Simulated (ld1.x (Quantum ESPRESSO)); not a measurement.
# Cutoff test, rhenium (Re), TM

Re, norm-conserving Troullier–Martins (Kleinman–Bylander form), made with ld1.x (Quantum ESPRESSO) 7.5 (LDA (PZ), scalar-relativistic). Core [Xe] 4f14, reference 5d5 6s1 6p1. Waves: 6s (bound): rc 2.70 bohr; 6p (bound): rc 2.60 bohr; 5d (bound): rc 2.05 bohr. Local part: the d channel. Core correction: Bessel-smoothed model core inside 1.00 bohr.

The pseudo-atom Hamiltonian at the reference potential is diagonalised in spherical Bessel functions j_l(qr) that vanish at 20 bohr, with q² up to the cutoff. All-electron valence levels (Ry): 6s -0.5368, 6p -0.1674, 5d -0.5222.

Task: How do the lowest levels (Ry) of each channel move with the cutoff, and are there ghosts?

Result:

| cutoff (Ry) | s #1 | s #2 | p #1 | p #2 | p #3 | d #1 | f #1 | f #2 | Σ f·Δε (mRy) |
| --- | --- | --- | --- | --- | --- | --- | --- | --- | --- |
| 8 | -1.9124 | -0.5302 | -0.1673 | 0.0253 | 0.1421 | -0.1723 | 0.0927 | 0.2067 | 1756.1 |
| 12 | -3.2164 | -0.5341 | -0.1677 | 0.0252 | 0.1408 | -0.3318 | 0.0927 | 0.2067 | 954.8 |
| 15 | -3.5726 | -0.5357 | -0.2985 | -0.1669 | 0.0253 | -0.3982 | 0.0927 | 0.2066 | 621.6 |
| 21 | -3.8972 | -0.5367 | -0.5714 | -0.1671 | 0.0253 | -0.4939 | 0.0927 | 0.2066 | 141.7 |
| 25 | -3.9209 | -0.5367 | -0.6223 | -0.1673 | 0.0252 | -0.5092 | 0.0927 | 0.2066 | 65.0 |
| 35 | -3.9286 | -0.5368 | -0.6391 | -0.1673 | 0.0251 | -0.5217 | 0.0927 | 0.2066 | 2.5 |
| 40 | -3.9288 | -0.5368 | -0.6399 | -0.1673 | 0.0251 | -0.5221 | 0.0927 | 0.2066 | 0.4 |
| 50 | -3.9292 | -0.5368 | -0.6402 | -0.1674 | 0.0251 | -0.5221 | 0.0927 | 0.2066 | 0.3 |
| 400 | -3.9295 | -0.5368 | -0.6408 | -0.1674 | 0.0251 | -0.5222 | 0.0927 | 0.2066 | 0.0 |

Result: ghost states, extra bound levels that the all-electron valence spectrum of the same l lacks: s at -53.5 eV, p at -8.7 eV (a true bound ghost makes a file unfit for plane-wave use); 10 mRy is reached at 35 Ry and 1 mRy at 40 Ry.

Its largest configuration-test error is -405 meV.

Time and hardware: the calculation behind this needed 2.2 s of wall time on one thread (processor not recorded).
